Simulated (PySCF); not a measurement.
# Stationary points of AtO₃⁺

All numbers come from PBE0 in PySCF with At def2-TZVP with ECP60, O def2-TZVP; scalar-relativistic core potentials, no spin–orbit coupling; density-fitted integrals.

Relaxations began from a few typed shapes. The search is not exhaustive: other isomers or separated fragments can lie lower, and high-lying points may rest on an excited occupation.

Problem. Which is the lowest minimum found?
A. singlet C3v: At–O 1.909 Å (×3); O–At–O 90.2° (×3)
B. singlet D3h: At–O 1.858 Å (×3); O–At–O 120.0° (×3)
C. singlet Cs: At–O 1.827 Å, At–O 2.024 Å (×2), O–O 1.461 Å; At–O–O 68.8° (×2), O–At–O 42.3°, O–At–O 104.8° (×2)

Solution. C. The others lie at 215.8 (singlet D3h), 301.1 (singlet C3v, a saddle point) kJ/mol above it.

For the lowest minimum: spin–orbit coupling, left out here, can matter for elements this heavy.

Time and hardware: 3 timed runs behind this (inputs of 4 atoms) took 33 to 53 s of wall time each, on 2 to 4 threads of Arm Neoverse V1 or Arm Neoverse V2 (where recorded). Some hosts were shared with other jobs.
